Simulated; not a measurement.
The numbers below are computed, except where a source is named.
Am87+, 8 electrons, occupied as [He] 2s2 2p4 (the NIST ground configuration).

Code: a radial shooting solver on a logarithmic mesh with Libxc functionals. Model: scalar-relativistic Kohn-Sham, LDA (Slater exchange, Perdew-Wang correlation), spin-polarised, spherical densities, point nucleus; open shells are filled with parallel spins first (spin-orbit coupling, left out, can overturn this in heavy ions).

Energy parts (eV):
total: -473864.62
kinetic: 614274.27
electron-nucleus: -1105003.07
Hartree: 20831.80
exchange-correlation: -3967.63

Orbitals (lengths in bohr, moments of r in powers of bohr):
| orbital | occ. | eigenvalue (eV) | <1/r> |
|---|---|---|---|
| 1s up | 1 | -135927.1 | 130.7 |
| 1s down | 1 | -135877.8 | 130.8 |
| 2s up | 1 | -33245.39 | 31.49 |
| 2s down | 1 | -33171.23 | 31.45 |
| 2p up | 3 | -29052.05 | 25.76 |
| 2p down | 1 | -28968.96 | 25.74 |

The highest occupied level is 2p down at -28969 eV. Spin moment in Bohr magnetons: 2.

Time and hardware: the calculation behind this needed 0.07 s (wall time) on one thread (processor not recorded).
